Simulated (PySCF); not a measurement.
## [V(CN)6]2-: polar angle and twist scan

The complex [V(CN)6]2- (charge -2) contains V(IV), shell d1. The structure is a model geometry with rigid ligands and bond lengths from ionic radii, not a minimum; coordination octahedral, point group Oh, metal–donor distances 1.98 Å.

The d shell alone is too small an active space for [V(CN)6]2- (an active orbital has only 0.61 squared overlap with the free ion's shell): its levels, fitted parameters, g values and moments show what this model gives and aren't sound predictions.

```
13

V     0.0000    0.0000    0.0000
C     1.4001   -0.8083    1.1432
N     2.2239   -1.2839    1.8158
C     0.0000    1.6167    1.1432
N     0.0000    2.5679    1.8158
C    -1.4001   -0.8083    1.1432
N    -2.2239   -1.2839    1.8158
C     1.4001    0.8083   -1.1432
N     2.2239    1.2839   -1.8158
C    -1.4001    0.8083   -1.1432
N    -2.2239    1.2839   -1.8158
C     0.0000   -1.6167   -1.1432
N     0.0000   -2.5679   -1.8158
```

Method (PySCF 2.14, density fitting): CASSCF(1,5) with orbitals averaged over all microstates of the shell, strongly contracted NEVPT2 on the averaged canonical orbitals; basis x2c-TZVPall on the metal, x2c-SVPall elsewhere; spin-free X2C; IEF-PCM water; spin-orbit coupling by state interaction with the mean-field operator over all roots.

The two triangles of donors are moved: first the angle of each bond to the threefold axis z, then the twist between the triangles (60° antiprism, 0° prism).

```tsv
polar angle and twist	group	ground	next state (NEVPT2) / cm⁻¹	orbital energies above the lowest (NEVPT2 fit) / cm⁻¹	μeff(300 K) / μB
54.7°, 60.0°	Oh	2T2g	2Eg 41547	0 0 0 41547 41547	1.80
50.0°, 60.0°	D3d	2Eg	2A1g 378	0 0 378 41827 41827	1.79
59.0°, 60.0°	D3d	2A1g	2Eg 166	0 166 166 41791 41791	1.80
54.7°, 45.0°	D3	2A1	2E 824	0 824 824 41072 41072	1.76
52.0°, 30.0°	D3	?	?	?	?
50.0°, 15.0°	D3	2A1	2E 4730	0 4730 4730 38745 38745	1.73
49.1°, 0.0°	D3h	2A1'	2E' 5548	0 5548 5548 38297 38297	1.73
```

Question: Fill in the row at 52.0°, 30.0°.

Answer: ground: 2A1; next state (NEVPT2) / cm⁻¹: 2E 2746; orbital energies above the lowest (NEVPT2 fit) / cm⁻¹: 0 2746 2746 39881 39881; μeff(300 K) / μB: 1.74.

At 54.7°, 60.0°, 50.0°, 60.0° the ground state is orbitally degenerate, so the regular structure would distort there (Jahn–Teller).

At 59.0°, 60.0° the next state lies within 300 cm⁻¹, which doesn't decide their order.

Charge-transfer states lie outside this active space and may come lower than some of these levels. NEVPT2 lifts 2Eg from 36166 to 41547 cm⁻¹; on the d shell alone such lifts tend to overshoot. NEVPT2 on the d shell alone tends to put d–d bands too high for such charged or covalently bound ions.

Time and hardware: 7 timed runs behind this (inputs of 13 atoms) needed 39 to 55 s of wall time each (median 47 s), on one thread of Arm Neoverse N1. The hosts were shared with other jobs, which can slow a run.
